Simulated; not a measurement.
Final energies of [ClH2Si]+ in kcal/mol relative to the state "singlet", each level at its own relaxed geometry (unnamed code in def2-TZVP; correlated levels with the program's default frozen cores; open shells unrestricted; singlets unrestricted at r2SCANh, unrestricted at CAM-B3LYP, restricted at MP2, restricted at CCSD(T)). A star marks a level that ends at another structure (bonds, symmetry or shape) than CCSD(T). These are local relaxations, not a global search.

The multiplicity alone is fixed; the levels may sit in different spatial states of the open shells.

CCSD(T) started from a stationary point reached with r2SCANh/def2-TZVP; MP2 started from a stationary point reached with r2SCANh/def2-TZVP, and so inherits that basin.

The structure taken as zero, at frozen-core CCSD(T)/def2-TZVP:

```xyz
4

Si    -0.1384     0.0006    -0.0019
Cl     1.8137    -0.0082     0.0255
H     -0.8317     1.2909    -0.0152
H     -0.8435    -1.2833    -0.0083
```
Charge +1, spin multiplicity 1.

```tsv
state	ends at CCSD(T) as	r2SCANh	CAM-B3LYP	MP2	CCSD(T)
singlet	bonds of the start (C2v)	0.0	0.0	0.0	0.0
triplet	bonds of the start (Cs)	70.1	78.1*	81.4	80.4
```

* triplet, CAM-B3LYP: same bonds (C1); against CCSD(T): H–Si 1.50/1.63 against 1.61 Å; Cl–Si 2.04 against 1.97 Å; sorted bond angles differing by up to 37°, perhaps another electronic state.
